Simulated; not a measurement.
Results of a calculation; reference values are marked as such.
Cr IV, configuration [Ar] 3d3.

Level of theory: scalar-relativistic Kohn-Sham, r2SCAN, spin-polarised, spherical densities, finite nucleus; open shells are filled with parallel spins first; meta-GGA in the generalised Kohn-Sham scheme; Fermi nuclear charge, rms radius 3.6452 fm (a radial shooting solver on a logarithmic mesh with Libxc functionals).

Energy parts (hartree):
part                       energy
total                 -1048.86704
kinetic                1059.61852
electron-nucleus      -2472.81945
Hartree                 412.20369
exchange-correlation    -47.86980

Orbitals (lengths in bohr, moments of r in powers of bohr; r(90%) holds 90 % of the orbital's charge):
orbital	occ.	eigenvalue (hartree)	r(90%)
1s up	1	-218.3798	0.114
1s down	1	-218.3809	0.114
2s up	1	-26.32419	0.454
2s down	1	-26.25906	0.453
2p up	3	-22.30412	0.426
2p down	3	-22.25431	0.425
3s up	1	-4.30568	1.32
3s down	1	-4.14080	1.33
3p up	3	-3.19567	1.43
3p down	3	-3.03118	1.44
3d up	3	-1.48882	1.81
3d down	0	-1.32010	1.84

The highest occupied level is 3d up at -40.513 eV. Spin moment in Bohr magnetons: 3.

Cost: the run behind this needed 0.16 s of wall time on one thread (processor not recorded).
